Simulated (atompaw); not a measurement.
**tungsten: PAW (atompaw) pseudisation with PBEsol, scalar-relativistic reference atom.**

atompaw 4.2.0.5 input, output lines left out:

```
W 74
GGA-PBESOL scalarrelativistic loggrid 2001 logderivrange -8 5 326
6 6 5 4 0 0
6 0 1
6 1 0
5 2 5
0 0 0
c
c
c
c
v
v
c
c
c
v
v
c
c
v
c
3
2.90 2.55 2.30 2.00
n
n
y
0.75
n
y
-0.05
n
custom rrkj vanderbiltortho besselshape
4 0 troulliermartins
1.35
2.90
1.80
2.30
2.90
2.70
2.90
```

Problem. Does this generation succeed?

Solution. No. atompaw 4.2.0.5 stopped with "atompaw: The overlap operator has at least one negative eigenvalue!": the overlap operator built from these waves and projectors is not positive definite.

Timing: the atompaw run behind this lasted 23 s of wall time on one thread (processor not recorded).
